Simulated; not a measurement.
Reaction (ligand exchange at the Si–C bond): `C[SiH2]C(Cl)Cl` + `N[SiH2]F` → `C[SiH2]N[SiH2]F` + `ClCCl`

Computed with an electronic-structure code on PBE0-D4/def2-TZVP structures; ΔE is electronic, products minus reactants. CBS: MP2 limit from def2 TZ/QZ plus the TZ coupled-cluster correction, frozen cores. This one scheme is used for every species. DFT in def2-TZVPP. Each species was taken in one conformer, which may not be the lowest.

```tsv
species	ωB97X-V energy (Eh)
`C[SiH2]C(Cl)Cl`	-1289.58907
`N[SiH2]F`	-446.57193
`C[SiH2]N[SiH2]F`	-776.58532
`ClCCl`	-959.59847
```

**Question.** Work out ΔE.

**Answer.** ΔE = (-776.58532) + (-959.59847) − (-1289.58907) − (-446.57193) = -0.02279 Eh = -14.3 kcal/mol. CCSD(T)/CBS gives -14.3 kcal/mol.

Largest T1 diagnostic among the species: 0.011.

From PBE to PBE0 (25 % exact exchange), in def2-TZVPP and without D4, ΔE moves by −1.1 kcal/mol. The D4 term adds +1.1 kcal/mol with B3LYP and +0.5 kcal/mol with PBE0; it sums over pairs of atoms, weighted by their polarisabilities, and B3LYP, whose exchange is more repulsive, gets the larger term.

B3LYP here is the variant with VWN-RPA as its local correlation; programs differ in this.

Wall-clock times of runs on species here (5 to 13 atoms): PBE0-D4/def2-TZVPP single point (4 runs), 1.4 to 4.2 s each; CCSD(T)/def2-TZVPP single point (4 runs), 3.8 s to 4.8 min each. They ran on 2 to 4 threads of Arm Neoverse N1 or Arm Neoverse V1 (where recorded). Some hosts were shared, and the program was a development build.
